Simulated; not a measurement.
Values are calculated unless marked as measured or tabulated.
Q: The thorium ion Th87+, 3 electrons, occupied as [He] 2s1 (the NIST ground configuration). Level of theory: scalar-relativistic Kohn-Sham, LB94 model potential, spin-polarised, spherical densities, finite nucleus; open shells are filled with parallel spins first (spin-orbit coupling, left out, can overturn this in heavy ions); Fermi nuclear charge, rms radius 5.7848 fm (a radial shooting solver on a logarithmic mesh with Libxc functionals). Some entries of the table are withheld. Estimate them.

orbital  occ.  eigenvalue (eV)  <r> (bohr)  r(max) (bohr)
1s up       1              (1)     0.01403       0.008432
1s down     1              (2)     0.01404       0.008436
2s down     0              (3)     0.05685            (4)
2s up       1              (5)     0.05694            (6)

A: 
(1) 1s up eigenvalue (eV): -122839.4
(2) 1s down eigenvalue (eV): -122820.2
(3) 2s down eigenvalue (eV): -31214.54
(4) 2s down r(max) (bohr): 0.04859
(5) 2s up eigenvalue (eV): -31199.96
(6) 2s up r(max) (bohr): 0.04868

Timing: the calculation behind this needed 0.05 s of wall time on one thread (processor not recorded).
